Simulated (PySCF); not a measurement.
# How methods differ on the ionisation energy of Bk²⁺

Bk²⁺ [Rn] 5f9 (high-spin determinant) → Bk³⁺ [Rn] 5f8 (7F), as a difference of total energies. Computed with PySCF 2.14 in cc-pVDZ-X2C (9s8p6d4f1g, 100 functions), with the spin-free X2C one-electron Hamiltonian (Gaussian nucleus). The calculations carry no spin-orbit coupling.

| method | ionisation energy (eV) |
| --- | --- |
| UHF | 18.663 |
| PBEsol | 22.823 |
| TPSS | 22.669 |
| M06-2X | 21.373 |

The reference lies between the lowest fine-structure levels, while these numbers refer to the centres of the terms.

One determinant can mix LS terms or lose the atom's symmetry, so its energy needn't be that of a pure term.

For comparison: 21.6 ± 0.4 eV (semi-empirical (NIST evaluation); NIST Atomic Spectra Database, ionization energies).
